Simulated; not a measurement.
Results of a calculation; reference values are marked as such.
Os18+, 58 electrons, occupied as [Kr] 4d10 4f12 (the NIST ground configuration).

Code: a radial shooting solver on a logarithmic mesh with Libxc functionals. Model: Dirac Kohn-Sham, exchange-only PBE, spin-unpolarised, spherical densities, finite nucleus; open shells fill j = l - 1/2 first; Fermi nuclear charge, rms radius 5.4126 fm.

Energy parts (eV):
| part | energy |
|---|---|
| total | -466773.82 |
| kinetic | 529950.14 |
| electron-nucleus | -1144804.07 |
| Hartree | 156837.52 |
| exchange | -8757.42 |

Orbitals (lengths in bohr, moments of r in powers of bohr):
orbital  occ.  eigenvalue (eV)      <r>
1s1/2       2        -74166.35  0.01774
2s1/2       2        -13256.60  0.07425
2p1/2       2        -12714.19  0.06129
2p3/2       4        -11182.22  0.06948
3s1/2       2        -3403.107   0.1933
3p1/2       2        -3159.777   0.1833
3p3/2       4        -2825.233   0.1984
3d3/2       4        -2416.724   0.1732
3d5/2       6        -2344.177   0.1779
4s1/2       2        -1035.701   0.4281
4p1/2       2        -932.9830   0.4310
4p3/2       4        -852.3959   0.4625
4d3/2       4        -682.9914   0.4702
4d5/2       6        -667.6795   0.4802
4f5/2       6        -450.9277   0.4957
4f7/2       6        -447.6151   0.5006

The highest occupied level is 4f7/2 at -447.62 eV. The electron density at the nucleus is 1.673e+06 e/bohr^3. The density falls to 0.001 e/bohr^3 at r = 1.59 bohr. For comparison, the ionisation energy in NIST's Atomic Spectra Database is 470 eV (theoretical). In exact Kohn-Sham theory the highest level is minus the ionisation energy, but local and semilocal functionals leave it too shallow, through self-interaction and a potential that decays too fast; potentials with the right tail come closer.

Beside tabulated values, note that spin-unpolarised runs miss the spin-polarisation part of the exchange energy of open shells.

Time and hardware: the run behind this took 0.12 s of wall time on one thread (processor not recorded).
